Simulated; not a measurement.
Q: All-electron atom: Md2+ in [Rn] 5f12.5 7s0.5 (fractional occupations, a model configuration). Calculated with a radial shooting solver on a logarithmic mesh with Libxc functionals: scalar-relativistic Kohn-Sham, BLYP, spin-unpolarised, spherical densities, point nucleus. Some entries of the table are withheld. Estimate them.

orbital,occ.,eigenvalue (hartree),<1/r> (bohr^-1)
1s,2,-5391.956,148.2
2s,2,(1),34.91
2p,6,(2),27.27
3s,2,-272.2736,12.70
3p,6,-214.7747,10.60
3d,10,-172.5198,9.713
4s,2,-73.40260,5.563
4p,6,-54.73190,4.739
4d,10,-38.63178,4.272
4f,14,-22.45231,3.933
5s,2,-17.41488,2.581
5p,6,-11.41321,2.178
5d,10,-5.87200,1.831
6s,2,-2.93108,1.091
6p,6,-1.55685,0.8289
5f,12.5,-0.85385,1.265
7s,0.5,-0.62818,0.3999

A: 
(1) 2s eigenvalue (hartree): -1046.669
(2) 2p eigenvalue (hartree): -834.7780

Cost: the run behind this took 0.24 s on one thread (processor not recorded).
